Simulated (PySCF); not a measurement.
## Field gradients at the hydrogen positions

C7H10NS (charge +1).
Structure used (GFN2-xTB), in Å, numbered top down from 1:
```
atom  x, y, z in Å
C1     3.1724    0.0025   -0.9462
N2     1.9074    0.0182   -0.2559
C3     1.7761    0.1117    1.0525
S4     0.1649    0.1133    1.5624
C5    -0.3698   -0.0226   -0.0893
C6    -1.7742   -0.0796   -0.4496
C7    -2.7804    0.7390    0.3365
C8    -2.7638   -0.7356    0.4923
C9     0.7177   -0.0573   -0.9128
H10    3.2546    0.8772   -1.5930
H11    3.9917    0.0110   -0.2311
H12    3.2456   -0.8927   -1.5643
H13    2.6075    0.1793    1.7289
H14   -1.9427   -0.1918   -1.5126
H15   -2.4038    1.3515    1.1422
H16   -3.5820    1.1951   -0.2216
H17   -3.5545   -1.3161    0.0449
H18   -2.3758   -1.1565    1.4080
H19    0.6993   -0.1374   -1.9838
```

Level: PBE0/pcSseg-1 (PySCF, non-relativistic); Q(2H) = 0.00286 b; rigid geometry, the same for H and D, with no vibrational averaging.

Question: Rank these positions by the coupling χzz of a deuteron there, largest first.
A. H19 (aromatic hydrogen)
B. H11 (methyl hydrogen)
C. H10 (methyl hydrogen)
D. H14 (methine hydrogen)

Answer: A (220 kHz), D (212 kHz), B (201 kHz), C (196 kHz).

Tabulate Vzz, the asymmetry η and χzz = 234.96 MHz × Q × Vzz for every hydrogen position.

```tsv
atom	bonded to	bond length (Å)	Vzz (au)	η	χzz (kHz)
H10	C1	1.091	0.2922	0.08	196
H11	C1	1.087	0.2990	0.11	201
H12	C1	1.090	0.2933	0.09	197
H13	C3	1.074	0.3248	0.11	218
H14	C6	1.082	0.3162	0.13	212
H15	C7	1.080	0.3257	0.09	219
H16	C7	1.078	0.3274	0.07	220
H17	C8	1.078	0.3272	0.07	220
H18	C8	1.080	0.3256	0.09	219
H19	C9	1.074	0.3273	0.13	220
```

How does χzz go with the bond length over the 10 C–H bonds?

A straight-line fit has a slope of -15.3 kHz for each 0.01 Å, with a correlation coefficient of -0.94, over lengths from 1.074 to 1.091 Å. The longer bonds have the smaller couplings here.

Give the 2H NMR doublet splittings at H10 for a magnetic field along the z, y and x axes of the gradient: 3χ/2, 3χ(1 + η)/4, 3χ(1 − η)/4.

With |χ| = 196.4 kHz and η = 0.085: 295, 160 and 135 kHz, to first order and without motion.

Isolated species at its GFN2-xTB geometry (one conformer only). GFN2-xTB bond lengths can be off by several hundredths of an ångström, more for odd bonds, and the gradients follow them. The small basis limits the accuracy of the gradients.

The run behind these numbers computed NMR shieldings as well. On one thread of an Arm Neoverse V2, shared host, this took 30 s of wall time and 0.90 GiB of memory at its peak.
